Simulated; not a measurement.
Geometry (Å), basis def2-TZVPP:
```xyz
3

Sn     0.00978    -0.00779     0.36181
F      0.71091     1.33898    -0.99659
F     -0.76523    -1.29569    -1.01344
```

Output of a run of the program:

```
WARN dft: RAYON_NUM_THREADS=1 ignored (pool sized by the plan → 1); use --threads N
Functional definition: HF
integrals: 0.04 GiB planned
372 factors; integrals over basis functions are off by at most 1.6e0 eV
336 factors; integrals over basis functions are off by at most 5.5e-1 eV
mean field: 0.24 GiB planned
mean field evaluation 1: about -11222.0095 eV, gradient 1.0e1 eV
mean field evaluation 2: about -11222.6002 eV, gradient 3.5e0 eV
mean field evaluation 4: about -11222.7227 eV, gradient 6.2e-1 eV
mean field evaluation 8: about -11222.7331 eV, gradient 1.0e-6 eV
mean field -11222.73310846 eV, -412.4278346942 hartree, gradient 1.0e-6 eV, S^2 0.773279; 0 other end points of the search recorded, 0 dependent functions left out
11 core orbitals not correlated, not the lowest: weight in the atoms' cores, before any rotation towards them, 0.913 or more for the frozen orbitals, at most 0.084 for the correlated occupied ones
reference -11222.73310846 eV, -412.4278346942 hartree; 10, 9 occupied and 91, 92 virtual orbitals, 336 factors
second order -16.21824980 eV of doubles, -0.00000000 eV of singles
Total energy: -11238.95135826 eV, -413.0238443814 hartree
```

Problem. Write an input that produces this run.

Solution. This is not unique; one that fits is 
```yaml
crystal:
  periodic: [false, false, false]
  atoms:
    - {symbol: Sn, position_ang: [0.00977870, -0.00779143, 0.36180530]}
    - {symbol: F, position_ang: [0.71090659, 1.33897926, -0.99659424]}
    - {symbol: F, position_ang: [-0.76523270, -1.29569354, -1.01343518]}
basis:
  gaussian:
    orbitals: def2-TZVPP
    fitting: {mean_field: def2-universal-jkfit, correlation: def2-TZVPP-RIFIT.json}
total_charge: -1
magnetization: {spin_polarized: true, initial_magnetization: 1}
correlation: {method: mp2, electrons: outside_noble_gas}
``` A basis named .json is the Basis Set Exchange file of that set.

Keys are those of the program.
